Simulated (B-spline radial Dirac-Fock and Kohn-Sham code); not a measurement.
## Binding energies of Np³²⁺

System: the Np³²⁺ ion, [Kr] 4d10 4f14 5s1; nuclear rms radius 5.7436 fm (A = 237).

These are calculated numbers from a radial finite-basis atomic code; the model is Dirac-Fock (average of configuration) total-energy differences with a finite nucleus, the Breit interaction including its frequency dependence, and self-energy and vacuum-polarisation corrections. No correlation. Energies are counted from the vacuum level. Not every subshell is listed.

All terms are in eV, carry their sign (relaxation lowers the binding energy) and add up to the binding energy; ⟨r⟩ is the mean radius of the orbital in the initial state.

```tsv
subshell	−ε (Koopmans)	relaxation	Breit	self-energy	vacuum polarisation	binding energy	⟨r⟩ (bohr)
K	120521.5	-88.38	-497.75	-356.81	90.53	119669.1	0.013
L1	23570.8	-47.06	-62.38	-58.84	14.40	23416.9	0.056
L2	22748.3	-52.41	-103.12	-5.50	1.76	22589.0	0.045
L3	18700.7	-46.37	-54.76	-5.48	-0.42	18593.7	0.055
M1	6747.0	-21.48	-12.84	-13.92	3.39	?	0.144
M2	6373.9	-22.54	-21.38	-1.70	0.46	6328.8	0.136
M3	5426.0	-19.40	-10.76	-1.51	-0.12	5394.2	0.154
M4	4842.2	-22.81	-9.67	0.81	-0.14	4810.3	0.133
M5	4652.0	-21.77	-6.55	0.33	-0.13	4623.9	0.138
N2	2264.1	-4.97	-5.52	-0.43	0.13	2253.3	0.310
N3	2007.3	-3.78	-2.61	-0.39	-0.04	2000.5	0.343
N4	1736.3	-4.12	-2.07	0.21	-0.04	1730.2	0.338
N5	1688.1	-3.75	-1.30	0.09	-0.04	1683.1	0.348
N6	1333.2	-4.54	-0.56	0.18	-0.03	1328.3	0.330
N7	1320.4	-4.33	-0.20	0.14	-0.03	1316.0	0.335
O1	1149.3	-0.45	-1.14	-1.22	0.30	1146.8	0.599
```

Q: Which binding energy belongs in the row of M1?

A: 6702.1 eV, the sum of the terms in that row (to rounding).

For the deepest level, K (1s), the Breit terms make up -0.416 % of the binding energy, QED -0.223 % and orbital relaxation -0.074 %.

Going to the tabulated ground configuration of the next ion removes an electron from O1 (5s), computed at 1146.8 eV. NIST lists 1170 ± 60 eV as the ionisation energy of this species (theoretical), +23.20 eV from the computed value, within the stated uncertainty.
